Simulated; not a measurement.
Results of a calculation; reference values are marked as such.
Valence configurations of Cf III (all share [Rn]). Level of theory: scalar-relativistic Kohn-Sham, PBE, spin-unpolarised, spherical densities, finite nucleus; Fermi nuclear charge, rms radius 5.84 fm (estimated from 0.836 A^(1/3) + 0.57 fm) (a radial shooting solver on a logarithmic mesh with Libxc functionals). Energies are relative to 5f10; eigenvalues in eV.

valence          E (eV)    e(5f)    e(6d)    e(7p)    e(7s)
5f10              0.000  -18.345        -        -        -
5f9 7s1           5.020  -24.186        -        -  -17.113
5f9 6d1           6.627  -22.550  -14.574        -        -
5f9 7s0.5 7p0.5   7.957  -24.975        -  -11.688  -17.593
5f9 7p1          10.917  -25.757        -  -12.123        -
5f8 7s2          14.428  -30.518        -        -  -18.822
5f8 6d2          16.143  -26.924  -15.955        -        -
5f8 7s0.5 7p1.5  24.277  -32.816        -  -13.491  -20.129
5f7 7s1.5 7p1.5  39.531  -39.474        -  -14.405  -21.725
5f7 7s0.5 7p2.5  46.902  -40.926        -  -15.063  -22.489

NIST lists [Rn] 5f10 as the ground configuration; this level of theory agrees among the configurations tried. The energies are those of spherical spin-averaged densities, not of single terms.

Run times: 10 timed runs behind this took 0.19 to 0.21 s of wall time each (median 0.19 s), on one thread (processor not recorded).
